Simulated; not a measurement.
Reaction (isomerisation): `BOC(=C)[SiH3]` → `CC1([SiH3])BO1`

Gas-phase electronic energies from the program, PBE0-D4/def2-TZVP geometries. CBS: MP2 limit from def2 TZ/QZ plus the TZ coupled-cluster correction, frozen cores. Functionals use def2-TZVPP. B3LYP here is the variant with VWN-RPA as its local correlation; programs differ in this. One conformer a species, not always the lowest.

Is it downhill or uphill in electronic energy at CCSD(T)/CBS, and by how much? (Best estimate.)

The calculation gave: Uphill: ΔE = +26.2 kJ/mol.

What do these levels give: PBE-D4, r2SCAN-D4, B3LYP-D4, ωB97X-V, r2SCAN, MP2/def2-TZVPP, SCS-MP2/def2-TZVPP, CCSD/def2-TZVPP, SCS-MP2/def2-QZVPP, HF/CBS(def2), MP2/CBS(def2), CCSD/CBS(def2)? (Estimate.)

The program gave: PBE-D4 13.2, r2SCAN-D4 16.2, B3LYP-D4 34.0, ωB97X-V 17.2, r2SCAN 16.1, MP2/def2-TZVPP 16.8, SCS-MP2/def2-TZVPP 24.3, CCSD/def2-TZVPP 29.6, SCS-MP2/def2-QZVPP 23.6, HF/CBS(def2) 55.5, MP2/CBS(def2) 15.6, CCSD/CBS(def2) 28.4 kJ/mol.

Largest T1 diagnostic among the species: 0.015.

In def2-TZVPP, CCSD(T) changes the Hartree–Fock value by −27.8 kJ/mol (the triples alone add −2.2 kJ/mol) and MP2 changes it by −38.4 kJ/mol.

Wall times of runs on species here (12 atoms): PBE-D4/def2-TZVPP single point (2 runs), 1 to 2.3 s each; CCSD(T)/def2-TZVPP single point (2 runs), 39 s to 2 min each. They ran on 4 threads of AMD EPYC 7B13 or AMD EPYC 9R45. The hosts were shared with other jobs. The program was a development build.
